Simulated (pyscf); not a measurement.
[HO–Ga–OH]• (SMILES [OH][Ga][OH]) → •O–GaH–OH (SMILES [O][GaH][OH]), a hydrogen shift (doublet surface; H–O broken, Ga–H formed). Structures and frequencies: ωB97X-D3(BJ)/def2-SVP in PySCF. Correlated levels are frozen-core, on RHF or UHF. ΔMP2 is the change of the MP2 total energy from the triple- to the quadruple-zeta basis. Energies in eV from the reactant's lowest minimum found.

AM1 to PM7: differences of heats of formation from MOPAC. Open shells are spin-unrestricted. 

Task: Quick PM3 single points give ΔE‡ = 3.08 eV and ΔE = +3.50 eV. What does CCSD(T)/def2-TZVPP + ΔMP2(QZVPP) give, and how far is the quick result from it?

Result: CCSD(T)/def2-TZVPP + ΔMP2(QZVPP) gives ΔE‡ = 2.66 eV and ΔE = +1.70 eV. PM3 lies 0.41 eV over it in the barrier and 1.80 eV over it in the reaction energy, so on this step it does not hold to within 0.13 eV. At PM3 this geometry lies under one side, so its ΔE‡ may be no barrier of that level. CCSD(T)/def2-TZVPP + ΔMP2(QZVPP) has limits of its own. One saddle was located; it need not be the lowest between these sides. The CCSD(T) − MP2 part came from the unnamed code, without density fitting, on the same reference. The frozen core leaves the outer d or s,p core shells of the metals and heavy elements correlated in the MP2 and CC values, and def2-TZVPP describes them poorly, which can shift differences by a few kcal/mol. In the def2 sets elements up to Kr have no core potential.
